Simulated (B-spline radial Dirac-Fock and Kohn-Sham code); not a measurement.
## Auger decay of the L1 hole in Sg⁷⁺

System: seaborgium as Sg⁷⁺, [Rn] 5f13 (tabulated as the ground configuration, which this calculation does not bear out).

These are calculated numbers from a radial B-spline solver; the model is independent-particle rates on relativistic LDA orbitals of the hole state (multipoles up to L = 3, Coulomb Auger matrix elements, transition energies from Dirac-Fock). Kinetic energies are configuration averages from the vacuum level; the two-hole energies are estimated from single-hole states.

| transition | kinetic energy (eV) | width (meV) | share (%) |
| --- | --- | --- | --- |
| L1-L2N7 | – | 259 | 1.9 |
| L1-L3M2 | 358.6 | 374 | 2.7 |
| L1-L3M3 | 2288.0 | 392 | 2.8 |
| L1-L3M4 | 2984.9 | 3220 | 23.4 |
| L1-L3M5 | 3343.4 | 3640 | 26.4 |
| L1-L3N4 | 7387.6 | 595 | 4.3 |
| L1-L3N5 | 7483.1 | 666 | 4.8 |
| L1-L3N6 | – | 295 | 2.1 |
| L1-L3N7 | – | 338 | 2.5 |
| L1-M1M3 | 17526.1 | 270 | 2.0 |

A dash stands for an energy that rests on an unreliable hole state.

Coster-Kronig rates are the weakest part of this model and often come out 1.5 to 2.5 times too large. The listed channels hold 73 % of the non-radiative rate. Summed by principal shells, of 13.8 eV in all: LLM 55.3 %, LLN 20.3 %, LMM 10.6 %, LLO 5.9 %, LMN 5.0 %, LMO 1.2 %.
